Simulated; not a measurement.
Fl0.9+, 113.1 electrons, occupied as [Ne] 3s(up 1, down 0.1) 3p6 3d10 4s2 4p6 4d10 4f14 5s2 5p6 5d10 5f14 6s2 6p6 6d10 7s2 7p2 (fractional occupations, a model configuration). Method: non-relativistic Kohn-Sham, PBE, spin-polarised, spherical densities, point nucleus; open shells are filled with parallel spins first (spin-orbit coupling, left out, can overturn this in heavy ions); relativity is left out, which matters for an element this heavy; computed with a radial shooting solver on a logarithmic mesh with Libxc functionals.

X-ray form factor f0, the Fourier transform of the density (f0(0) = 113.1):

sin(theta)/lambda (1/angstrom)  f0 (electrons)
0.05                                   111.531
0.1                                    107.485
0.15                                   102.253
0.2                                     96.754
0.25                                    91.365
0.3                                     86.205
0.4                                     76.795
0.5                                     68.830
0.6                                     62.224
0.8                                     51.789
1                                       43.732
1.25                                    36.365
1.5                                     31.263
2                                       23.791

The calculation behind this took 0.26 s (wall time) on one thread of Arm Neoverse V2. The host was shared with other jobs, which can slow a run.
